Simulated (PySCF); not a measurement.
Simulated absorption spectrum

C₄H₈F₂S.
Geometry (PBE0-D3(BJ)/def2-SVP, Å), atoms numbered from 1 in this order:
```xyz
15
C4H8F2S angstrom
C     -1.876   -0.313   -0.019
C     -0.508    0.337    0.086
S     -0.296    1.674   -1.158
C      0.618   -0.671   -0.108
C      1.989   -0.138    0.225
F      2.022    0.261    1.521
F      2.906   -1.122    0.076
H     -2.015   -0.772   -1.010
H     -2.679    0.424    0.125
H     -1.992   -1.096    0.749
H     -0.383    0.793    1.081
H     -1.138    2.556   -0.577
H      0.443   -1.539    0.547
H      0.631   -1.044   -1.146
H      2.289    0.720   -0.399
```

Computed with TDDFT wB97X-D/def2-SVPD, vertical, gas phase, core orbitals frozen in the response in PySCF.

Broadening: Gaussians 0.5 eV wide at half height, area fixed by f = 4.319×10⁻⁹ ∫ε dν̃. The width is an assumption, not a result. The curve ends short of the highest state used, and states not computed would add to its high-energy end.

(E (eV), ε (L mol⁻¹ cm⁻¹)): (4.84, 0), (4.91, 1), (4.97, 2), (5.04, 4), (5.11, 10), (5.17, 18), (5.24, 32), (5.31, 53), (5.37, 74), (5.44, 99), (5.51, 118), (5.58, 127), (5.64, 125), (5.71, 114), (5.78, 103), (5.84, 104), (5.91, 137), (5.98, 227), (6.04, 369), (6.11, 624), (6.18, 964), (6.24, 1290), (6.31, 1640), (6.38, 1872), (6.44, 1923), (6.51, 1794), (6.58, 1501), (6.64, 1181), (6.71, 808), (6.78, 496), (6.84, 301), (6.91, 156), (6.98, 84), (7.04, 67), (7.11, 90), (7.18, 158), (7.24, 258), (7.31, 426), (7.38, 655), (7.44, 903), (7.51, 1262), (7.58, 1717), (7.64, 2203), (7.71, 2887)

**Question.** Where are the band maxima, and which computed states make them?

**Answer.** 222 nm (5.60 eV), ε about 130, made up of S1 (99%); 193 nm (6.43 eV), ε about 1900, made up of S2 (100%) (ε in L mol⁻¹ cm⁻¹; maxima over ε = 5, shares over 10%). At its high-energy end, 7.71 eV, the curve is still rising (ε about 2900, from S3, S4 and S5). The states used: S1 5.59 eV (f 0.0024); S2 6.43 eV (f 0.036); S3 7.57 eV (f 0.015); S4 7.91 eV (f 0.040); S5 8.03 eV (f 0.048); S6 8.31 eV (f 0.041).

**Question.** What would ε be at 6.43 eV, the highest of these maxima, with half the width (0.25 eV)?

**Answer.** About 3850 L mol⁻¹ cm⁻¹ against 1920, a factor of about 2.00; a lone state at its own centre would give exactly 2.

**Question.** On this curve, what absorbance would a 10⁻⁴ mol/L sample give at 222 nm over a 1 cm path?

**Answer.** 222 nm is 5.585 eV, where ε is about 130 L mol⁻¹ cm⁻¹, so A = ε c l ≈ 0.013 (Beer–Lambert, with the gas-phase spectrum and the assumed width).

**Question.** Coming from long wavelengths, where does ε first pass 100 L mol⁻¹ cm⁻¹?

**Answer.** At about 228 nm (5.45 eV), 0.14 eV below S1.

One conformer stands for the species.

Run time: the TDDFT wB97X-D/def2-SVPD run behind this (15 atoms in its input) needed 60 s of wall time on one thread (processor not recorded).
